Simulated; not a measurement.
All-electron atom: the niobium ion Nb3+ in [Kr] 4d2. All-electron calculation, Dirac Kohn-Sham, AM05, spin-unpolarised, spherical densities, finite nucleus; open shells are shared between the two j in proportion to 2j + 1; Fermi nuclear charge, rms radius 4.324 fm. Program: a radial shooting solver on a logarithmic mesh with Libxc functionals.

Normalised radial functions P(r) = r R(r) (large component), r in bohr:

r	4p1/2	4p3/2	4d3/2
0.002753	0.0041	0.0023	0.0000
0.003154	0.0050	0.0030	0.0000
0.003585	0.0061	0.0038	0.0000
0.004107	0.0076	0.0049	0.0000
0.004705	0.0094	0.0064	0.0001
0.00539	0.0117	0.0082	0.0001
0.006176	0.0145	0.0106	0.0001
0.007019	0.0179	0.0134	0.0002
0.008042	0.0223	0.0172	0.0003
0.009213	0.0277	0.0219	0.0004
0.01056	0.0345	0.0279	0.0006
0.012	0.0423	0.0349	0.0008
0.01374	0.0524	0.0440	0.0011
0.01575	0.0646	0.0553	0.0017
0.01804	0.0793	0.0690	0.0024
0.02067	0.0969	0.0855	0.0034
0.02349	0.1162	0.1038	0.0048
0.02691	0.1398	0.1265	0.0068
0.03083	0.1665	0.1524	0.0097
0.03533	0.1959	0.1814	0.0136
0.04047	0.2273	0.2127	0.0190
0.046	0.2574	0.2433	0.0259
0.0527	0.2880	0.2750	0.0356
0.06038	0.3143	0.3034	0.0484
0.06917	0.3327	0.3248	0.0651
0.07925	0.3385	0.3347	0.0862
0.09007	0.3281	0.3292	0.1107
0.1032	0.2956	0.3026	0.1421
0.1182	0.2372	0.2506	0.1787
0.1355	0.1510	0.1707	0.2199
0.1552	0.0386	0.0639	0.2637
0.1764	-0.0856	-0.0568	0.3047
0.2021	-0.2264	-0.1964	0.3441
0.2315	-0.3602	-0.3323	0.3738
0.2652	-0.4666	-0.4450	0.3877
0.3039	-0.5246	-0.5130	0.3794
0.3454	-0.5186	-0.5191	0.3464
0.3957	-0.4373	-0.4524	0.2811
0.4533	-0.2785	-0.3077	0.1837
0.5194	-0.0542	-0.0951	0.0566
0.595	0.2109	0.1629	-0.0938
0.6763	0.4679	0.4186	-0.2479
0.7748	0.7138	0.6693	-0.4131
0.8877	0.8992	0.8649	-0.5660
1.017	0.9998	0.9793	-0.6921
1.156	1.0088	1.0023	-0.7751
1.324	0.9347	0.9417	-0.8179
1.517	0.7960	0.8128	-0.8113
1.738	0.6231	0.6450	-0.7585
1.991	0.4468	0.4692	-0.6683
2.263	0.3001	0.3197	-0.5608
2.593	0.1783	0.1930	-0.4367
2.971	0.0947	0.1044	-0.3162
3.404	0.0444	0.0499	-0.2110
3.9	0.0180	0.0207	-0.1282
4.432	0.0067	0.0079	-0.0728
5.078	0.0019	0.0024	-0.0354
5.818	0.0005	0.0006	-0.0150

4p1/2: eigenvalue -66.059 eV, 2 radial nodes at r = 0.162, 0.535 bohr, <r> = 1.25 bohr, 90 % of the charge inside 1.85 bohr. 4p3/2: eigenvalue -63.848 eV, 2 radial nodes at r = 0.166, 0.547 bohr, <r> = 1.28 bohr, 90 % of the charge inside 1.89 bohr. 4d3/2: eigenvalue -30.688 eV, 1 radial node at r = 0.548 bohr, <r> = 1.70 bohr, 90 % of the charge inside 2.62 bohr.

The calculation behind this took 0.15 s (wall time) on one thread (processor not recorded).
